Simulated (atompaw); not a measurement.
## Plane-wave convergence, PAW (atompaw) potential for rhodium

- Element: rhodium
- Generator: atompaw 4.2.0.5
- Type: PAW
- Functional: PBE
- Relativity: scalar-relativistic
- Frozen core: [Ar] 3d10
- Valence charge: 17
- Reference configuration: 4s2 4p6 4d8 5s0.5 5p0 (charge +0.5)
- Partial waves: 4s (bound): rc 1.50 bohr; 5s (bound): rc 1.45 bohr; 4p (bound): rc 1.50 bohr; 5p (bound, empty): rc 1.95 bohr; 4d (bound): rc 1.95 bohr; 4d channel at 4.65 Ry: rc 1.95 bohr
- Local potential: troulliermartins scheme with l = 3 at 0.5 Ry, radius 1.90 bohr
- Core correction: smooth core density matched at 1.35 bohr
- Augmentation charge: sinc compensation charge, radius 1.45 bohr; PAW radius 1.95 bohr; waves and projectors: custom rrkj vanderbiltortho

The pseudo-atom Hamiltonian at the reference potential is diagonalised in spherical Bessel functions j_l(qr) that vanish at 20 bohr, with q² up to the cutoff. All-electron valence levels (Ry): 4s -6.3332, 5s -0.5456, 4p -3.9771, 5p -0.2478, 4d -0.7058.

Question: How do the lowest levels (Ry) of each channel move with the cutoff, and are there ghosts?

Answer:

```csv
cutoff (Ry),s #1,s #2,s #3,p #1,p #2,p #3,d #1,f #1,f #2,Σ f·Δε (mRy)
8,-5.8987,-0.4748,-0.0837,-3.5754,-0.1820,-0.0211,-0.0653,0.0332,0.1423,8438.1
12,-6.2092,-0.5154,-0.0900,-3.8189,-0.1948,-0.0247,-0.2193,0.0332,0.1422,5104.6
15,-6.2738,-0.5263,-0.0916,-3.8875,-0.2019,-0.0266,-0.4508,0.0332,0.1422,2706.0
21,-6.3275,-0.5394,-0.0935,-3.9327,-0.2145,-0.0298,-0.6907,0.0332,0.1422,401.5
25,-6.3315,-0.5417,-0.0939,-3.9560,-0.2295,-0.0333,-0.7026,0.0332,0.1422,157.3
35,-6.3327,-0.5448,-0.0944,-3.9758,-0.2470,-0.0370,-0.7053,0.0332,0.1422,12.7
45,-6.3330,-0.5455,-0.0945,-3.9764,-0.2473,-0.0371,-0.7057,0.0332,0.1422,5.5
50,-6.3331,-0.5455,-0.0945,-3.9765,-0.2475,-0.0372,-0.7058,0.0332,0.1422,3.9
60,-6.3331,-0.5455,-0.0945,-3.9768,-0.2477,-0.0372,-0.7058,0.0332,0.1422,1.6
70,-6.3331,-0.5456,-0.0945,-3.9770,-0.2477,-0.0372,-0.7058,0.0332,0.1422,0.7
90,-6.3331,-0.5456,-0.0945,-3.9770,-0.2477,-0.0372,-0.7058,0.0332,0.1422,0.4
400,-6.3332,-0.5456,-0.0945,-3.9770,-0.2478,-0.0372,-0.7058,0.0332,0.1422,0.0
```

Result: no extra level below or beside the all-electron valence levels (s, p, d, f tested); 10 mRy is reached at 40 Ry and 1 mRy at 70 Ry.

Timing: the atompaw run behind this needed 5.4 s (wall time) on one thread (processor not recorded).
